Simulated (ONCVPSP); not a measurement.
# Building the ONCV potential for Lu (PBEsol, scalar-relativistic).

lutetium, optimised norm-conserving Vanderbilt (ONCV), made with ONCVPSP 4.0.1 (PBEsol, scalar-relativistic). Core [Kr] 4d10, reference 4f14 5s2 5p6 5d1 6s2. Waves: 5s+6s: rc 1.55 bohr, ncon 4, nbas 6, qcut 7.2 1/bohr, 2 projectors; 5p: rc 1.85 bohr, ncon 3, nbas 7, qcut 8.3 1/bohr, 2 projectors, debl 1.1 Ha; 5d: rc 0.65 bohr, ncon 4, nbas 7, qcut 14.7 1/bohr, 3 projectors, debl 1.1 Ha; 4f: rc 0.95 bohr, ncon 4, nbas 8, qcut 18.6 1/bohr, 1 projector. Local part: polynomial inside 0.40 bohr (lpopt 3, dvloc0 4 Ha). Core correction: Teter function, fcfact 4.5, rcfact 1.6.

All-electron outer shells of the reference configuration (PBEsol, scalar-relativistic, ld1.x):

```
shell  level (eV)  outermost node (bohr)  outermost maximum (bohr)
   4d     -191.76                   0.23                      0.48
   5s      -61.09                   0.57                      1.04
   5p      -31.68                   0.61                      1.19
   4f       -9.65                      –                      0.47
   6s       -4.67                   1.41                      3.04
   5d       -1.77                   0.68                      1.84
```

Task: Does this generation succeed?

Result: No. ONCVPSP 4.0.1 stopped with "test_data: must have ncon+3 <= nbas <= ncon+5, l= 0": the input breaks a rule of the program on the basis size: nbas must lie between ncon + 3 and ncon + 5. The 5d radius of 0.65 bohr lies inside the outermost node of the all-electron wave at 0.68 bohr.

The ONCVPSP run behind this lasted 0.01 s of wall time on one thread (processor not recorded).
